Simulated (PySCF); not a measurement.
Cl$_{2}$F$_{4}$Ga$_{2}$, singlet, geometry from GFN2-xTB (such geometries of metal compounds can be far from the true shape); TPSS/6-31G (PySCF).

Input for PySCF:
```python
from pyscf import gto, scf, dft

mol = gto.M(
    atom='''
Ga    1.488536   -0.001407   -0.009410
Ga   -1.488536    0.001407    0.009410
Cl    0.001640    1.672923    0.009248
F     2.461146   -0.021113    1.432304
F     2.442876    0.016478   -1.463305
Cl   -0.001640   -1.672923   -0.009248
F    -2.442855    0.005087    1.463424
F    -2.461167   -0.000452   -1.432423
''',
    basis='6-31g',
    charge=0,
    spin=0,
    verbose=4,
)

mf = dft.RKS(mol)
mf.xc = 'tpss'
mf.kernel()
```

Output, abridged:

```
PySCF version 2.14.0

[INPUT] verbose = 4
[INPUT] num. atoms = 8
[INPUT] num. electrons = 132
[INPUT] charge = 0
[INPUT] spin (= nelec alpha-beta = 2S) = 0
[INPUT] symmetry False subgroup None
[INPUT] Mole.unit = angstrom
[INPUT] Symbol           X                Y                Z      unit          X                Y                Z       unit  Magmom
[INPUT]  1 Ga     1.488536000000  -0.001407000000  -0.009410000000 AA    2.812925366556  -0.002658844657  -0.017782322832 Bohr   0.0
[INPUT]  2 Ga    -1.488536000000   0.001407000000   0.009410000000 AA   -2.812925366556   0.002658844657   0.017782322832 Bohr   0.0
[INPUT]  3 Cl     0.001640000000   1.672923000000   0.009248000000 AA    0.003099150844   3.161366297486   0.017476187200 Bohr   0.0
[INPUT]  4 F      2.461146000000  -0.021113000000   1.432304000000 AA    4.650891892569  -0.039897787668   2.706662287119 Bohr   0.0
[INPUT]  5 F      2.442876000000   0.016478000000  -1.463305000000 AA    4.616366596273   0.031138907081  -2.765245686707 Bohr   0.0
[INPUT]  6 Cl    -0.001640000000  -1.672923000000  -0.009248000000 AA   -0.003099150844  -3.161366297486  -0.017476187200 Bohr   0.0
[INPUT]  7 F     -2.442855000000   0.005087000000   1.463424000000 AA   -4.616326912024   0.009613036796   2.765470564116 Bohr   0.0
[INPUT]  8 F     -2.461167000000  -0.000452000000  -1.432423000000 AA   -4.650931576817  -0.000854156208  -2.706887164528 Bohr   0.0

nuclear repulsion = 1453.14102907884
number of shells = 56
number of NR pGTOs = 360
number of NR cGTOs = 116
basis = 6-31g
ecp = {}

******** <class 'pyscf.dft.rks.RKS'> ********
method = RKS
initial guess = minao
damping factor = 0
level_shift factor = 0
DIIS = <class 'pyscf.scf.diis.CDIIS'>
diis_start_cycle = 1
diis_space = 8
diis_damp = 0
SCF conv_tol = 1e-09
SCF conv_tol_grad = None
SCF max_cycles = 50
direct_scf = True
direct_scf_tol = 1e-13
XC library pyscf.dft.libxc version 7.1.2
    S. Lehtola, C. Steigemann, M. J. T. Oliveira, and M. A. L. Marques,  SoftwareX 7, 1–5 (2018)
XC functionals = tpss
    J. Tao, J. P. Perdew, V. N. Staroverov, and G. E. Scuseria,  Phys. Rev. Lett. 91, 146401 (2003)
    J. P. Perdew, J. Tao, V. N. Staroverov, and G. E. Scuseria,  J. Chem. Phys. 120, 6898 (2004)
    J. Tao, J. P. Perdew, V. N. Staroverov, and G. E. Scuseria,  Phys. Rev. Lett. 91, 146401 (2003)
    J. P. Perdew, J. Tao, V. N. Staroverov, and G. E. Scuseria,  J. Chem. Phys. 120, 6898 (2004)
radial grids:
    Treutler-Ahlrichs [JCP 102, 346 (1995); DOI:10.1063/1.469408] (M4) radial grids

becke partition: Becke, JCP 88, 2547 (1988); DOI:10.1063/1.454033
pruning grids: <function nwchem_prune>
grids dens level: 3
symmetrized grids: False
atomic radii adjust function: <function treutler_atomic_radii_adjust>
small_rho_cutoff = 0
Set gradient conv threshold to 3.16228e-05
Initial guess from minao.
tot grids = 136616
init E= -5168.75993745581
  HOMO = -0.374789850822728  LUMO = -0.112307458205541  gap/eV = 7.14251
cycle= 1 E= -5168.59459768684  delta_E= 0.165  |g|= 1.38  |ddm|= 3.48
  HOMO = -0.170966578301006  LUMO = -0.121646800875863  gap/eV = 1.34206
cycle= 2 E= -5165.52076429989  delta_E= 3.07  |g|= 4.25  |ddm|= 6.88
  HOMO = -0.338187760966275  LUMO = -0.120658314758577  gap/eV = 5.91928
cycle= 3 E= -5168.94340854848  delta_E= -3.42  |g|= 0.316  |ddm|=  5.5
  HOMO = -0.340296581371344  LUMO = -0.140809242664616  gap/eV = 5.42833
cycle= 4 E= -5168.96500721415  delta_E= -0.0216  |g|= 0.205  |ddm|= 0.762
  HOMO = -0.346602391176621  LUMO = -0.139786964962663  gap/eV = 5.62773
cycle= 5 E= -5168.97527429948  delta_E= -0.0103  |g|= 0.0381  |ddm|= 0.246
  HOMO = -0.346697128448934  LUMO = -0.137428935356305  gap/eV = 5.69448
cycle= 6 E= -5168.97552900228  delta_E= -0.000255  |g|= 0.0128  |ddm|= 0.0364
  HOMO = -0.347302758006079  LUMO = -0.136927595365739  gap/eV = 5.72460
cycle= 7 E= -5168.97556306458  delta_E= -3.41e-05  |g|= 0.00129  |ddm|= 0.0176
  HOMO = -0.347459983168245  LUMO = -0.137029045287776  gap/eV = 5.72612
cycle= 8 E= -5168.97556335826  delta_E= -2.94e-07  |g|= 0.00015  |ddm|= 0.00165
  HOMO = -0.347450129589666  LUMO = -0.137011160740419  gap/eV = 5.72634
cycle= 9 E= -5168.97556336455  delta_E= -6.29e-09  |g|= 8.94e-05  |ddm|= 0.000353
  HOMO = -0.347450844881455  LUMO = -0.137010055005656  gap/eV = 5.72639
cycle= 10 E= -5168.97556336597  delta_E= -1.42e-09  |g|= 1.1e-05  |ddm|= 9.56e-05
  HOMO = -0.347451153620723  LUMO = -0.137010231238227  gap/eV = 5.72639
cycle= 11 E= -5168.97556336602  delta_E= -4.91e-11  |g|= 3.22e-07  |ddm|= 1.54e-05
  HOMO = -0.34745117973014  LUMO = -0.137010218879571  gap/eV = 5.72639
Extra cycle  E= -5168.97556336601  delta_E= 1e-11  |g|= 6.49e-07  |ddm|= 1.11e-06
converged SCF energy = -5168.97556336601
```
